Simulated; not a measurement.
Results of a calculation; reference values are marked as such.
Tm20+, 49 electrons, occupied as [Kr] 4d10 4f3. Level of theory: Dirac Kohn-Sham, PBE, spin-unpolarised, spherical densities, finite nucleus; open shells fill j = l - 1/2 first; Fermi nuclear charge, rms radius 5.2256 fm (a radial shooting solver on a logarithmic mesh with Libxc functionals).

Unscreened Slater integrals over Kohn-Sham orbitals (hartree). Large and small components are both included. Empty in this configuration: 4f7/2.

integral,value
"F0(4f5/2,4f5/2)",1.7176
"F2(4f5/2,4f5/2)",0.88953
"F4(4f5/2,4f5/2)",0.57536
"F0(4f5/2,4d5/2)",1.7013
"F2(4f5/2,4d5/2)",0.85456
"F4(4f5/2,4d5/2)",0.55651
"G1(4f5/2,4d5/2)",0.94949
"G3(4f5/2,4d5/2)",0.62896
"G5(4f5/2,4d5/2)",0.45449
"F0(4f5/2,4d3/2)",1.7147
"F2(4f5/2,4d3/2)",0.86263
"G1(4f5/2,4d3/2)",0.96832
"G3(4f5/2,4d3/2)",0.63940
"F0(4f5/2,4p3/2)",1.7254
"F2(4f5/2,4p3/2)",0.87865
"G2(4f5/2,4p3/2)",0.74475
"G4(4f5/2,4p3/2)",0.53128
"F0(4f5/2,4f7/2)",1.7121
"F2(4f5/2,4f7/2)",0.88731
"F4(4f5/2,4f7/2)",0.57407
"G2(4f5/2,4f7/2)",0.88378
"G4(4f5/2,4f7/2)",0.57189
"G6(4f5/2,4f7/2)",0.41683
"F0(4d5/2,4d5/2)",1.7063
"F2(4d5/2,4d5/2)",0.87389
"F4(4d5/2,4d5/2)",0.59077
"F0(4d5/2,4d3/2)",1.7193
"F2(4d5/2,4d3/2)",0.87941
"G2(4d5/2,4d3/2)",0.87678
"G4(4d5/2,4d3/2)",0.59279
"F0(4d5/2,4p3/2)",1.7283
"F2(4d5/2,4p3/2)",0.89174
"G1(4d5/2,4p3/2)",1.1210
"G3(4d5/2,4p3/2)",0.71140
"F0(4d5/2,4f7/2)",1.6961
"F2(4d5/2,4f7/2)",0.85360
"F4(4d5/2,4f7/2)",0.55638
"G1(4d5/2,4f7/2)",0.95227
"G3(4d5/2,4f7/2)",0.63063
"G5(4d5/2,4f7/2)",0.45567
"F0(4d3/2,4d3/2)",1.7326
"F2(4d3/2,4d3/2)",0.88562
"F0(4d3/2,4p3/2)",1.7417
"F2(4d3/2,4p3/2)",0.89753
"G1(4d3/2,4p3/2)",1.1222
"G3(4d3/2,4p3/2)",0.71336
"F0(4d3/2,4f7/2)",1.7093
"F2(4d3/2,4f7/2)",0.86148
"G3(4d3/2,4f7/2)",0.63812
"G5(4d3/2,4f7/2)",0.46047
"F0(4p3/2,4p3/2)",1.7543
"F2(4p3/2,4p3/2)",0.91974
"F0(4p3/2,4f7/2)",1.7200
"F2(4p3/2,4f7/2)",0.87748
"G2(4p3/2,4f7/2)",0.74624
"G4(4p3/2,4f7/2)",0.53215
"F0(4f7/2,4f7/2)",1.7066
"F2(4f7/2,4f7/2)",0.88518
"F4(4f7/2,4f7/2)",0.57284
"F6(4f7/2,4f7/2)",0.41754

Timing: the run behind this took 0.12 s of wall time on one thread (processor not recorded).
